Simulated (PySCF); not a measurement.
## Vertical excitation energies

Species: C₈H₁₆.
SMILES: `C[C@@H]1CCC[C@@H](C)C1`

Method: TDDFT CAM-B3LYP/def2-SVPD, vertical, gas phase, core orbitals frozen in the response (PySCF 2.14.0, density-fitted response routines). The structure is a single PBE0-D3(BJ)/def2-SVP conformer in the gas phase; no vibrational or solvent corrections.

Problem. Predict the UV-vis stick spectrum at this level.

Solution. 

| state | E (eV) | λ (nm) | ν̃ (cm⁻¹) | f | \|μ\| (D) | main configurations (H = HOMO, L = LUMO) |
| --- | --- | --- | --- | --- | --- | --- |
| S1 | 8.18 | 151.5 | 66000 | 0.0011 | 0.19 | H→L (91%) |
| S2 | 8.30 | 149.4 | 66920 | 0.017 | 0.74 | H-1→L (90%) |
| S3 | 8.49 | 146.1 | 68460 | 0.021 | 0.81 | H→L+1 (90%) |
| S4 | 8.59 | 144.4 | 69240 | 0.0031 | 0.31 | H-1→L+1 (50%), H-2→L (36%) |
| S5 | 8.64 | 143.5 | 69690 | 0.034 | 1.02 | H-2→L (46%), H-1→L+1 (39%) |
| S6 | 8.86 | 139.9 | 71460 | 0.025 | 0.87 | H→L+2 (69%), H→L+3 (12%) |
| S7 | 8.88 | 139.6 | 71620 | 0.012 | 0.60 | H-3→L (27%), H-1→L+2 (24%), H-2→L+1 (18%) |
| S8 | 8.89 | 139.4 | 71730 | 0.030 | 0.94 | H→L+3 (64%), H→L+2 (8%) |
| S9 | 8.95 | 138.6 | 72180 | 0.089 | 1.62 | H-2→L+1 (38%), H-1→L+3 (23%), H-1→L+2 (18%) |
| S10 | 8.98 | 138.1 | 72410 | 0.056 | 1.28 | H-1→L+3 (53%), H-2→L+1 (14%), H-1→L+2 (14%) |

Triplets (Tamm–Dancoff): T1 7.97 eV, H→L (82%); T2 8.10 eV, H-1→L (84%); T3 8.28 eV, H→L+1 (66%); T4 8.37 eV, H-2→L (73%).

The lowest singlet comes at 152 nm (790 kJ/mol) in the vacuum ultraviolet; it is very weak; its leading configuration is HOMO→LUMO (91%). The strongest level in the table is S9 at 8.95 eV (139 nm, f = 0.089). Löwdin shares by element: HOMO carbon 49% or more (atoms not listed hold the other 51%); LUMO carbon 29% or more (atoms not listed hold the other 71%). The oscillator strengths of these states sum to 0.288; summed over the whole spectrum of an exact calculation they would give the number of electrons, 64 (Thomas–Reiche–Kuhn). The listed states span 0.79 eV, and the widest gap between neighbours is 0.22 eV (S5 to S6). Weighted by f, the mean energy of these states is 8.82 eV. No computed singlet lies in the visible range (380 to 750 nm); the lowest, at 152 nm, stands 4.92 eV above its violet end (3.26 eV). All these states lie below the vertical ionisation energy of 10.22 eV (ΔSCF). Only the lowest 10 singlets were computed, as vertical energies without vibronic structure.

Timing: the TDDFT CAM-B3LYP/def2-SVPD run behind this (24 atoms in its input) needed 11 min of wall time on one thread (processor not recorded).
